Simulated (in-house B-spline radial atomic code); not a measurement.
A radial electron density 4πr²n(r) was computed for an atom or ion in its tabulated ground configuration with an all-electron radial atomic-structure program (B-spline basis); method: Dirac-Kohn-Sham RPBE, spherical fractional occupations. Columns: r (bohr), 4πr²n(r) (electrons per bohr), bar.

```
0.000269    4.111 #
 0.00034    5.823 #
0.000431    8.206 ##
0.000545    11.42 ###
0.000689    15.76 ####
0.000872    21.57 #####
  0.0011    29.09 #######
 0.00139    38.82 #########
 0.00176    51.14 ############
 0.00223    66.13 ################
 0.00282    83.35 ####################
 0.00357    102.1 #########################
 0.00452    120.6 #############################
 0.00571      136 #################################
 0.00723    145.7 ###################################
 0.00914    147.2 ####################################
  0.0116      141 ##################################
  0.0146    132.3 ################################
  0.0185    129.4 ###############################
  0.0234    140.2 ##################################
  0.0296    162.7 #######################################
  0.0375    181.3 ############################################
  0.0474    177.7 ###########################################
  0.0599    156.8 ######################################
  0.0758    148.8 ####################################
  0.0959      168 #########################################
   0.121      177 ###########################################
   0.153    143.9 ###################################
   0.194    111.9 ###########################
   0.246    123.3 ##############################
   0.311    125.2 ##############################
   0.393    84.58 #####################
   0.497    49.82 ############
   0.629    41.89 ##########
   0.795    34.43 ########
    1.01     22.2 #####
    1.27    14.66 ####
    1.61    9.712 ##
    2.04    5.239 #
    2.58    2.219 #
    3.26   0.8925 
    4.12    0.393 
    5.21   0.1526 
    6.59  0.03981 
    8.34 0.005257 
    10.6 0.0002836 
    13.3 6.164e-06
```

(1) Which atom or ion is it?
A. U+
B. Pu
C. Np+
D. Pu+

Results:

(1) D. The area under the curve, ∫4πr²n dr = ∫r·4πr²n d(ln r) on this logarithmic grid, is 93 electrons, which only this option has. The configuration is [Rn] 5f6 7s1.

The calculation behind this took 2.2 s (wall time) on one thread (processor not recorded).
